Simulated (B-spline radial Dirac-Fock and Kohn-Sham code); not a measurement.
# Bk³²⁺: scattering cross sections and density moments

System: berkelium as Bk³²⁺, configuration [Kr] 4d10 4f14 5s2 5p3.

Calculated with a radial atomic solver, using relativistic Hartree-Fock (Dirac-Fock) wave functions, averaged over the configuration.

- Sum of ⟨r⟩: 15.83 bohr
- Sum of ⟨r²⟩: 5.974 bohr²
- Sum of ⟨1/r⟩: 831.66 per bohr
- Langevin diamagnetic susceptibility: -4.73 × 10⁻⁶ cm³/mol
- Lamb shielding (α²/3)Σ⟨1/r⟩: 14760 ppm

Coherent scattering is the Thomson cross section weighted by f₀², without anomalous dispersion; incoherent scattering is Klein-Nishina weighted by S. The Lamb formula is the non-relativistic shielding expression. Electron correlation is left out. A dash stands where the photon energy is too low for the impulse approximation behind that column.

```
hν (keV)  coherent (b)  incoherent (b)  incoherent per electron (b)
       1          2798               –                            –
  8.0478          2189           3.758                       0.0578
 17.4793          1238           9.661                        0.149
      20          1070           10.95                        0.169
      30         650.6           15.10                        0.232
     100         108.5           23.92                        0.368
     200         33.11           23.08                        0.355
     500         6.249           17.95                        0.276
```

Incoherent scattering overtakes coherent scattering between 200 and 500 keV.
